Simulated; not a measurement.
Reactions of `[NH2][SnH2][Br]`.

Computed with an electronic-structure code on PBE0-D4/def2-TZVP structures; ΔE is electronic, products minus reactants. CBS: MP2 limit from def2 TZ/QZ plus the TZ coupled-cluster correction, frozen cores. This one scheme is used for every species, atoms too. Functionals use def2-TZVPP. No spin–orbit coupling; open shells (•) take unrestricted orbitals. Spin–orbit coupling would lower the free atoms: clearly for Br; strongly for Sn. Elements past krypton have def2 core potentials. Bonds to Br, Sn are less sure, by a few kJ/mol each and by 10 to 20 or more in all where they break to atoms, as the def2 sets lack core-valence functions. Scalar relativity is left out up to krypton. One conformer a species, not always the lowest.

```json
{"reaction": "`[NH2][SnH2][Br]` + H–F → `[NH2][SnH2][F]` + HBr", "HF/CBS(def2) (eV)": "0.39", "ωB97M-V (eV)": "0.37", "CCSD(T)/CBS(def2) (eV)": "0.45"}
{"reaction": "`[NH2][SnH2][Br]` + H₂ → `[Br][SnH3]` + NH₃", "HF/CBS(def2) (eV)": "-0.44", "ωB97M-V (eV)": "-0.28", "CCSD(T)/CBS(def2) (eV)": "-0.21"}
{"reaction": "`[NH2][SnH2][Br]` + `NC(O)=S` → `[OH][SnH2][Br]` + `NC(N)=S`", "HF/CBS(def2) (eV)": "-0.33", "ωB97M-V (eV)": "-0.29", "CCSD(T)/CBS(def2) (eV)": "-0.32"}
{"reaction": "`[NH2][SnH2][Br]` → Br• + 4 H• + N• + Sn•", "HF/CBS(def2) (eV)": "13.02", "ωB97M-V (eV)": "19.43", "CCSD(T)/CBS(def2) (eV)": "19.74"}
{"reaction": "`[NH2][SnH2][Br]` + HCl → `[NH2][SnH2][Cl]` + HBr", "HF/CBS(def2) (eV)": "0.07", "ωB97M-V (eV)": "0.05", "CCSD(T)/CBS(def2) (eV)": "0.08"}
{"reaction": "`[NH2][SnH2][Br]` + H₂ → `[NH2][SnH3]` + HBr", "HF/CBS(def2) (eV)": "0.93", "ωB97M-V (eV)": "0.94", "CCSD(T)/CBS(def2) (eV)": "1.02"}
{"reaction": "`[NH2][SnH2][Br]` + H₂O → `[NH2][SnH2][OH]` + HBr", "HF/CBS(def2) (eV)": "1.02", "ωB97M-V (eV)": "0.93", "CCSD(T)/CBS(def2) (eV)": "0.95"}
{"reaction": "`[NH2][SnH2][Br]` + `C#COC` → `C#C[O][SnH2][NH2]` + `CBr`", "HF/CBS(def2) (eV)": "0.42", "ωB97M-V (eV)": "0.24", "CCSD(T)/CBS(def2) (eV)": "0.22"}
{"reaction": "`[NH2][SnH2][Br]` + H–F → `[F][SnH2][Br]` + NH₃", "HF/CBS(def2) (eV)": "-0.76", "ωB97M-V (eV)": "-0.66", "CCSD(T)/CBS(def2) (eV)": "-0.58"}
{"reaction": "`[NH2][SnH2][Br]` → H₂ + `[NH2][Sn][Br]`", "HF/CBS(def2) (eV)": "-0.17", "ωB97M-V (eV)": "-0.30", "CCSD(T)/CBS(def2) (eV)": "-0.32"}
```

Largest T1 diagnostic: 0.016, for `NC(O)=S`.

Wall-clock times of runs on species here (2 to 10 atoms): PBE0-D4/def2-TZVPP single point (20 runs), 0.05 to 3.8 s each on 2 to 4 threads; CCSD(T)/def2-TZVPP single point (20 runs), 0.1 s to 4.7 min each on 2 to 4 threads, plus one NVIDIA H100 GPU for 4 of the runs; B97M-V/def2-TZVPP single point (17 runs), 0.15 to 11 s each on 2 threads; wB97M-V/def2-TZVPP single point (20 runs), 0.15 to 14 s each on 2 to 4 threads; PBE0-D4/def2-TZVP relaxation (20 runs), 0.15 to 95 s each on 2 to 4 threads; PBE0-D4/def2-TZVP vibrational analysis (16 runs), 0.15 s to 1.7 min each on 2 threads. They ran on various AMD EPYC, Arm Neoverse and Intel Xeon processors (where recorded). Some hosts and some GPUs were shared, so the times are rough. The program was a development build.
